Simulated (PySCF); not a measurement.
**Structure and largest two-photon cross section among the few lowest singlets (linear parallel light, single beam, Lorentzian half width 0.1 eV, states within 0.08 eV summed)**

Computed, not measured: TDDFT CAM-B3LYP/aug-cc-pVDZ excited states, vertical, gas phase (PySCF 2.14.0). Geometry: PBE0-D3(BJ)/def2-SVP.

Each molecule in one low-energy conformer.

**Question.** How does the largest two-photon cross section among the few lowest singlets (linear parallel light, single beam, Lorentzian half width 0.1 eV, states within 0.08 eV summed) change along this series?
- CCN1CCCC1 (H on C replaced by N-pyrrolidinyl)
- CCc1cccs1 (H on C replaced by 2-thienyl)
- CCn1cccc1 (H on C replaced by N-pyrrolyl)

**Answer.** 
| molecule | S1 (eV) | f(S1) | largest σ (GM) | at photon λ (nm) |
| --- | --- | --- | --- | --- |
| CCN1CCCC1 | 5.51 | 0.011 | 7.1 | 414 |
| CCc1cccs1 | 5.50 | 0.130 | 2.2 | 393 |
| CCn1cccc1 | 5.33 | 0.003 | 1.9 | 410 |

The largest two-photon cross section among the few lowest singlets (linear parallel light, single beam, Lorentzian half width 0.1 eV, states within 0.08 eV summed) is lowest for CCn1cccc1 and highest for CCN1CCCC1.

Timing: 3 timed runs behind this (inputs of 15 to 20 atoms) took 55 to 91 s of wall time each, on one thread of Arm Neoverse V2 or Intel Xeon Platinum 8488C. The hosts were shared with other jobs, which can slow a run.
